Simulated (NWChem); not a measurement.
Molecule: C₃H₃FO; SMILES C1(F)OCC=1

```xyz
8

F     -0.0614    -1.7629     0.0000
C      0.0890    -0.4573     0.0000
C      1.0794     0.4391     0.0000
C     -0.0353     1.4650     0.0000
O     -1.0176     0.3391     0.0000
H      2.1555     0.4484     0.0000
H     -0.1775     2.0626    -0.9037
H     -0.1775     2.0626     0.9037
```
Atoms are numbered in this order, from 1.

Results from NWChem. Pople sets run with spherical d functions. STO-3G and 3-21G are far too small for this property and stand as cheap habits. Geometry: optimised at B3LYP/6-31G* (spherical d). Field at 589 nm.

| level | isotropic polarisability (bohr³) | anisotropy (bohr³) |
|---|---|---|
| B3LYP/STO-3G | [?] | [?] |
| B3LYP/6-31G* | 31.3 | 17.0 |
| B3LYP/def2-SVP | 32.2 | 15.2 |
| B3LYP/def2-SVPD | 39.6 | 14.5 |
| B3LYP/aug-cc-pVDZ | 40.7 | 14.1 |

Question: Some entries are withheld; supply them.

Answer: 
- B3LYP/STO-3G, isotropic polarisability (bohr³): 17.9
- B3LYP/STO-3G, anisotropy (bohr³): 15.6
